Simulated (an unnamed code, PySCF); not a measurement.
Dimer: GeH4 (SMILES [GeH4]) (first 5 atoms) with CH6Si (SMILES C[SiH3]); geometry from B3LYP-D3(BJ)/def2-TZVP, rigid monomers moved along the line of their centres of mass till Ge1···H10 is 3.62 Å.
(charge 0, multiplicity 1):
```xyz
13

Ge     0.18698    -0.15006     0.20539
H      0.70287    -1.19527     1.20463
H      0.86881    -0.35826    -1.15467
H      0.49695     1.25767     0.73187
H     -1.33267    -0.31166     0.04504
C     -1.31305     0.35529     4.38580
Si     0.43813    -0.04494     4.92849
H     -1.47564     1.43422     4.36094
H     -2.03831    -0.07980     5.07595
H     -1.52102    -0.04061     3.39071
H      1.42813     0.61064     4.04141
H      0.67509    -1.50832     4.89237
H      0.66814     0.43177     6.31451
```

Counterpoise-corrected where a basis set is named; no monomer relaxation.

Frozen-core correlation. Filled d and f shells under p-block atoms count as core. CBS: X⁻³ extrapolation of the correlation energy, Hartree–Fock from the larger set.

Codes used: unnamed code; PySCF for the dispersion terms.

PBE/def2-TZVPPD gives -1.0 kJ/mol for the interaction energy.

Question: Predict the shift from PBE, with its sign, for: PBE-D3(BJ)/def2-TZVPPD, r2SCAN/def2-TZVPPD, B3LYP/def2-TZVPPD, wB97M-V/def2-TZVPPD, MP2/CBS(def2-SVPD, def2-TZVPPD), MP2/CBS(def2-SVPD, def2-TZVPPD) + ΔCCSD(T)/def2-SVPD.

Answer: PBE-D3(BJ)/def2-TZVPPD -4.0; r2SCAN/def2-TZVPPD -0.4; B3LYP/def2-TZVPPD 2.8; wB97M-V/def2-TZVPPD -2.5; MP2/CBS(def2-SVPD, def2-TZVPPD) -2.1; MP2/CBS(def2-SVPD, def2-TZVPPD) + ΔCCSD(T)/def2-SVPD -2.3 kJ/mol. 1 of 6 lie above PBE; the widest gap is to PBE-D3(BJ)/def2-TZVPPD.
